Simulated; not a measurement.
Reactions of `BC[CH2][ZnH]`.

Gas-phase electronic energies from the program, PBE0-D4/def2-TZVP geometries. CCSD(T)/CBS adds triple-zeta CCSD(T) − MP2 to the extrapolated MP2 energy (def2 sets, frozen cores). This one scheme is used for every species. DFT in def2-TZVPP. For As, Ge outer-core shells are correlated without core-valence functions, which leaves a few kJ/mol of doubt a bond. Scalar relativity is left out up to krypton. One conformer a species, not always the lowest.

```
                                                      reaction  B2PLYP (kJ/mol)  CCSD(T)/CBS(def2) (kJ/mol)
                   `BC[CH2][ZnH]` + NH₃ → `N[CH2][ZnH]` + `BC`               35                          42
             `BC[CH2][ZnH]` + `CNBN` → `BNBNC` + `C[CH2][ZnH]`             -123                        -121
         `BC[CH2][ZnH]` + `C1=CC1` → `BC1=CC1` + `C[CH2][ZnH]`              -60                         -60
     `BC[CH2][ZnH]` + `N=C(O)Cl` → `BOC(=N)Cl` + `C[CH2][ZnH]`             -104                        -101
                     `BC[CH2][ZnH]` + HCl → `BCCCl` + `[ZnH2]`               25                          30
     `BC[CH2][ZnH]` + `C[SiH2]F` → `BC[SiH2]F` + `C[CH2][ZnH]`              -16                         -15
`BC[CH2][ZnH]` + `[NH2][GeH3]` → `BC[NH][GeH3]` + `[CH3][ZnH]`               24                          28
      `BC[CH2][ZnH]` + `OC[AsH2]` → `B[AsH]CO` + `C[CH2][ZnH]`              -26                         -27
                   `BC[CH2][ZnH]` + H₂O → `O[CH2][ZnH]` + `BC`               53                          66
       `BC[CH2][ZnH]` + `O[SiH3]` → `BCO[SiH3]` + `[CH3][ZnH]`               28                          36
```

Largest T1 diagnostic: 0.016, for `[ZnH2]`.

Wall-clock times of runs on species here (2 to 13 atoms): PBE0-D4/def2-TZVPP single point (25 runs), 0.2 to 6 s each; PBE0-D4/def2-TZVP vibrational analysis (24 runs), 0.8 s to 3.9 min each. They ran on 2 to 4 threads of various AMD EPYC, Arm Neoverse and Intel Xeon processors (where recorded). Some hosts were shared, and the program was a development build.
